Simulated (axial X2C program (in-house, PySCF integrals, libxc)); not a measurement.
**Which molecule has these constants?**

All values come from calculations with an in-house relativistic program for diatomic molecules, spin-free (one-electron X2C) or two-component (2c: spin–orbit coupling with atomic mean-field Coulomb and Gaunt terms, which also bring small scalar terms), in Dyall basis sets with cores contracted in-house; open shells are unrestricted.

A two-component PBE0 calculation in a Dyall 3-zeta basis gave Re = 2.247 Å, ωe = 448.7 cm⁻¹, De = 2.67 eV, Ω = 0.

Problem. Which molecule is it?
A. MgF⁺
B. MgAt⁺
C. MgCl⁺
D. MgI⁺
E. MgBr⁺

Solution. E. The others have MgCl⁺ 2.104 Å and 559.7 cm⁻¹ (Ω = 0); MgI⁺ 2.464 Å and 373.2 cm⁻¹ (Ω = 0); MgF⁺ 1.691 Å and 837.6 cm⁻¹ (Ω = 0); MgAt⁺ 2.605 Å and 297.7 cm⁻¹ (Ω = 0).

Each entry is the lowest single determinant of a limited PBE0 search at one distance. De goes to single-determinant-based atoms at the same level (for ions the charge split of lowest energy) and is withheld (n/a) where an atom does not fit its ground term or J level. Main or longest-lived isotopes. Some light 2c atoms are not at their ground J level, so De misses part of their lowering (0.04 eV or less). The functionals have no current term, which raises determinants with orbital currents.

Time and hardware: 5 timed runs behind this (inputs of 2 atoms) took 1.3 to 12 s of wall time each (median 4.9 s), on one thread of Arm Neoverse V1 or Arm Neoverse V2. The hosts were shared, so the times are rough.
